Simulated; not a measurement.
```yaml
crystal:
  periodic: [false, false, false]
  atoms:
    - {symbol: Hg, position_ang: [1.693436, 0.813998, -0.106805]}
    - {symbol: Hg, position_ang: [-1.887726, -0.936630, 0.242512]}
    - {symbol: Br, position_ang: [3.942181, 1.992525, -0.199419]}
    - {symbol: Br, position_ang: [1.235327, -1.753985, -0.044521]}
    - {symbol: Br, position_ang: [-4.336856, -2.117919, 0.149665]}
    - {symbol: Br, position_ang: [-0.646353, 2.002021, -0.041422]}
basis:
  gaussian: {orbitals: def2-TZVPD, initial_orbitals: start.molden}
total_charge: -1
magnetization: {spin_polarized: true, initial_magnetization: 1}
hamiltonian: {xc: pbe0, dispersion: d4}
scf: {omitted_lower_state_checks: [starts]}
output: {orbitals: {seedname: orbitals}}
```

The file start.molden holds the orbitals of an earlier run on this structure, at another level or in another basis.

```sh
$ dft run in.yaml --threads 4 --pin off --events-out ev --progress --plain --max-ram 4787MiB
```

Task: Does this run fit into the memory that it is given?

Result: No. It has 320 basis functions, and the program plans for 6 GiB where 5 GiB are given.

The PBE0-D4/def2-TZVPD single point behind this (6 atoms in its input) lasted 3 s of wall time on 4 threads of Arm Neoverse V2. The host was shared with other jobs. The program was a development build.
